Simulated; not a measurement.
All-electron atom: Rn4+ in [Hg] 6p2 (the NIST ground configuration). Calculated with a radial shooting solver on a logarithmic mesh with Libxc functionals: Dirac Kohn-Sham, LDA (Slater exchange, Perdew-Wang correlation), spin-unpolarised, spherical densities, finite nucleus; open shells fill j = l - 1/2 first; Fermi nuclear charge, rms radius 5.6915 fm.

Unscreened Slater integrals over Kohn-Sham orbitals (eV). Large and small components are both included. Empty in this configuration: 6p3/2.

\begin{tabular}{lr}
integral & value \\ \hline
F0(6p1/2,6p1/2) & 12.508 \\
F0(6p1/2,6s1/2) & 13.164 \\
G1(6p1/2,6s1/2) & 9.0259 \\
F0(6p1/2,5d5/2) & 14.938 \\
G3(6p1/2,5d5/2) & 2.0635 \\
F0(6p1/2,5d3/2) & 15.015 \\
G1(6p1/2,5d3/2) & 2.1782 \\
F0(6p1/2,6p3/2) & 11.896 \\
G2(6p1/2,6p3/2) & 6.3330 \\
F0(6s1/2,6s1/2) & 13.980 \\
F0(6s1/2,5d5/2) & 16.336 \\
G2(6s1/2,5d5/2) & 3.3083 \\
F0(6s1/2,5d3/2) & 16.438 \\
G2(6s1/2,5d3/2) & 3.0143 \\
F0(6s1/2,6p3/2) & 12.420 \\
G1(6s1/2,6p3/2) & 7.5893 \\
F0(5d5/2,5d5/2) & 22.631 \\
F2(5d5/2,5d5/2) & 11.958 \\
F4(5d5/2,5d5/2) & 8.0742 \\
F0(5d5/2,5d3/2) & 22.977 \\
F2(5d5/2,5d3/2) & 12.126 \\
G2(5d5/2,5d3/2) & 12.100 \\
G4(5d5/2,5d3/2) & 8.1739 \\
F0(5d5/2,6p3/2) & 13.800 \\
F2(5d5/2,6p3/2) & 4.6762 \\
G1(5d5/2,6p3/2) & 1.5515 \\
G3(5d5/2,6p3/2) & 1.4409 \\
F0(5d3/2,5d3/2) & 23.343 \\
F2(5d3/2,5d3/2) & 12.328 \\
F0(5d3/2,6p3/2) & 13.863 \\
F2(5d3/2,6p3/2) & 4.5463 \\
G1(5d3/2,6p3/2) & 1.3979 \\
G3(5d3/2,6p3/2) & 1.3325 \\
F0(6p3/2,6p3/2) & 11.397 \\
F2(6p3/2,6p3/2) & 6.3029 \\
\end{tabular}

Cost: the run behind this took 0.17 s of wall time on one thread (processor not recorded).
